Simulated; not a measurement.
`CCS[SiH2]Cl` and `CCS[SiH2]C` differ in one atom or group.

PBE0-D4/def2-TZVP geometries, multiplicity 1. Each molecule was computed in one conformer, which needn't be the lowest.

```tsv
property	`CCS[SiH2]Cl`
HOMO–LUMO gap (ωB97M-V/def2-TZVPP) / eV	11.17
size of the dipole moment (PBE/def2-TZVPP) / D	1.70
HOMO energy (PBE/def2-TZVPP) / eV	-6.08
HOMO energy (ωB97M-V/def2-TZVPP) / eV	-9.47
HOMO energy (B3LYP/def2-TZVPP) / eV	-7.04
LUMO energy (PBE0/def2-TZVPP) / eV	-0.15
```

(1) What does the change do to each property? (Estimate.)

Results:

(1) The program gave:
| property | `CCS[SiH2]C` | shift |
| --- | --- | --- |
| HOMO–LUMO gap (ωB97M-V/def2-TZVPP) / eV | 10.84 | -0.33 |
| size of the dipole moment (PBE/def2-TZVPP) / D | 0.79 | -0.91 |
| HOMO energy (PBE/def2-TZVPP) / eV | -5.56 | 0.52 |
| HOMO energy (ωB97M-V/def2-TZVPP) / eV | -8.95 | 0.52 |
| HOMO energy (B3LYP/def2-TZVPP) / eV | -6.52 | 0.52 |
| LUMO energy (PBE0/def2-TZVPP) / eV | 0.21 | 0.36 |

With PBE0 the HOMO rises by 0.54 eV and the LUMO rises by 0.36 eV, so the gap narrows by about 0.18 eV. PBE moves the HOMO by 0.52 eV and ωB97M-V by 0.52 eV. Dipoles are sizes alone; their direction can turn.

B3LYP here is the variant with VWN-RPA as its local correlation; programs differ in this.

Positive LUMOs are unbound, so they and the gaps depend on the basis.

Wall times of runs on species here (12 to 15 atoms): PBE0-D4/def2-TZVPP single point (2 runs), 2.1 to 4.3 s each on 2 to 4 threads, plus one NVIDIA H100 GPU for one of the runs; PBE0-D4/def2-TZVP relaxation (2 runs), 26 to 63 s each on 2 to 4 threads, plus one NVIDIA H100 GPU for one of the runs. They ran on AMD EPYC 7R13 or Arm Neoverse V2. The hosts and some GPUs were shared, and the program was a development build.
